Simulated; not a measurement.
Exchange energies: the exact (Fock) value of the Kohn-Sham orbitals and density-functional approximations, as 100 (|E| - |E exact|)/|E exact|, negative where the magnitude is too small. Species: He [He]; Se+ [Ar] 3d10 4s2 4p3; Te4+ [Kr] 4d10 5s2. Calculated with a radial shooting solver on a logarithmic mesh with Libxc functionals: non-relativistic Kohn-Sham, LDA (Slater exchange, Perdew-Wang correlation), spin-polarised, spherical densities, point nucleus. Every spin shell is full or empty, so the densities are truly spherical. Functionals are evaluated on that one density, not self-consistently.

functional              He       Se+      Te4+
exact (hartree)  -0.997931  -85.1421  -167.512
LDA                 -13.65     -5.57     -4.79
RPBE                 +0.90     -0.05     -0.22
PW91                 -0.53     +0.11     0.00
PW86                 +1.09     +0.16     -0.20
OPTX                 +0.31     +0.92     +1.29
SOGGA                -5.58     -2.50     -2.24
SCAN                 +0.66     +0.31     +0.16
MS2                  +0.88     -0.34     -0.59
TASK                 +0.66     -2.42     -2.21

Time and hardware: 3 timed runs behind this took 0.12 to 0.3 s of wall time each, on one thread (processor not recorded).
